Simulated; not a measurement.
`C[CH2][In]([F])[Cl]` → `[F][InH][Cl]` + `C=C` at 500 K and 1 bar (β-hydride elimination).

Calculated with an electronic-structure code (gas phase, PBE0-D4/def2-TZVP geometries, no zero-point term in ΔE). CCSD(T)/CBS adds triple-zeta CCSD(T) − MP2 to the extrapolated MP2 energy (def2 sets, frozen cores). This one scheme is used for every species. Elements past krypton have def2 core potentials. For In outer-core shells are correlated without core-valence functions, which leaves a few kJ/mol of doubt a bond. Each species was taken in one conformer, which may not be the lowest.

```json
{"species": "`C[CH2][In]([F])[Cl]`", "CCSD(T)/CBS energy (Eh)": "-828.58684", "H − E (kJ/mol)": "226.1", "S (J/(mol·K))": "460.5"}
{"species": "`[F][InH][Cl]`", "CCSD(T)/CBS energy (Eh)": "-750.05448", "H − E (kJ/mol)": "51.4", "S (J/(mol·K))": "343.5"}
{"species": "`C=C`", "CCSD(T)/CBS energy (Eh)": "-78.48111", "H − E (kJ/mol)": "155.1", "S (J/(mol·K))": "245.3"}
```

H − E and S are ideal-gas, rigid-rotor, harmonic terms from PBE0-D4/def2-TZVP, for one conformer and one mirror image of each species. 1 Eh = 2625.50 kJ/mol, R = 8.31446 J/(mol·K).

By hand: ΔE, ΔH, ΔS and ΔG.

ΔE = (-750.05448) + (-78.48111) − (-828.58684) = 0.05125 Eh = 134.6 kJ/mol. Δ(H − E) = 51.4 + 155.1 − 226.1 = -19.6, so ΔH = 115.0 kJ/mol. ΔS = 343.5 + 245.3 − 460.5 = 128.3 J/(mol·K). ΔG = 115.0 − 500 × (128.3)/1000 = 50.8 kJ/mol.

By hand: the equilibrium constant, and the temperature at which ΔG would vanish if ΔH and ΔS stayed fixed.

log₁₀ K = −ΔG/(RT ln 10) = -5.3. ΔG = 0 at ΔH/ΔS = 896 K.

The number of gas molecules changes by +1, which sets the sign of ΔS. A doubt of 5 kJ/mol in ΔE shifts log₁₀ K by 0.5 here. Other conformers and mirror images would add mixing entropy, several J/(mol·K) or more a flexible species. Modes under 60 cm⁻¹, often nearly free rotors, make the harmonic entropy too high. These are equilibria of isolated gas molecules and say nothing of rates. Largest T1 diagnostic: 0.015 (customary marks: 0.02 for closed shells, 0.045 for open ones).

Wall-clock times of runs on species here (4 to 10 atoms): PBE0-D4/def2-TZVP relaxation (3 runs), 2.9 to 91 s each; PBE0-D4/def2-TZVP vibrational analysis (3 runs), 12 s to 3.2 min each. They ran on 2 to 4 threads of AMD EPYC 7R13 or Arm Neoverse V2 (where recorded). Some hosts were shared, so the times are rough. The program was a development build.
